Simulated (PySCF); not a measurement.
**Predicted spectroscopic data**

All values are calculated (PySCF 2.14.0 with density-fitted response routines): σ from GIAO-PBE0/pcSseg-1, couplings computed with B3LYP/pcJ-1 (spin–dipole term left out of most H,H and C,H couplings), structure optimised with GFN2-xTB. One conformer, relativity neglected, fast rotation and ring inversion assumed for equivalent nuclei, no solvent model.

Shifts are taken against calculated references (same method and geometry level): 1H, 13C vs TMS. Multiplet labels drop J under 1 Hz and among equivalent protons, and merge close values. Unscaled 3J(H,H) run several per cent high. Where no couplings were computed, multiplicities follow the n + 1 count of equivalent neighbours, and m marks all less simple cases (inequivalent or close neighbours, rings, F or P nearby). Shifts are as computed. Against solution values, carbons near 30 ppm lie about +3 ppm off and those near 130 ppm about +5 ppm; carbons on Cl a further +6 ppm (rms about the fit 2.1 ppm; single classes can miss by 10 ppm). Of 1328 compounds with measured shifts, 309 miss one by over three times the rms of a fit or turn the order of signals round; such compounds aren't used in these exercises. Signals without a measured value on file couldn't be tested in this way; 1H shifts scatter by 0.2 ppm about their fit, and single ones miss by 0.5 ppm. Carbons bonded to Cl come out too deshielded. OH and NH positions are gas-phase values without hydrogen bonding to other molecules.

**1.** isopropyl formate, C4H8O2. 1H NMR (500 MHz, computed): δ 8.11 (d, J = 1.4 Hz, 1H), 5.19 (sept of d, J = 6.7, 1.4 Hz, 1H), 1.33 (d, J = 6.7 Hz, 6H). 13C{1H} NMR (computed): δ 165.3, 69.6, 23.5.

**2.** SMILES CC#CC#CCCl, C6H5Cl. 1H NMR (500 MHz, computed): δ 4.37 (s, 2H), 2.19 (s, 3H). 13C{1H} NMR (computed): δ 86.5, 83.0, 74.3, 71.7, 39.2, 5.6.

**3.** 3-chlorobenzylamine, C7H8ClN. 1H NMR (500 MHz, computed): δ 7.58 (m, 1H), 7.47 (m, 1H), 7.43 (s, 1H), 7.27 (d, 1H), 3.80 (s, 2H), 0.71 (br s, 2H). 13C{1H} NMR (computed): δ 155.3 (C), 146.8 (C), 136.2 (CH), 133.4 (CH), 132.6 (CH), 130.1 (CH), 54.1 (CH2).

Wall-clock times: PBE0/pcSseg-1 NMR shielding (3 runs, 12 to 17 atoms), 13 to 30 s each; B3LYP/pcJ-1 indirect spin-spin coupling (14 atoms), 42 s. They ran on one thread of Arm Neoverse V2 (where recorded). This isn't a like-for-like benchmark. Some hosts were shared with other jobs, which can slow a run.
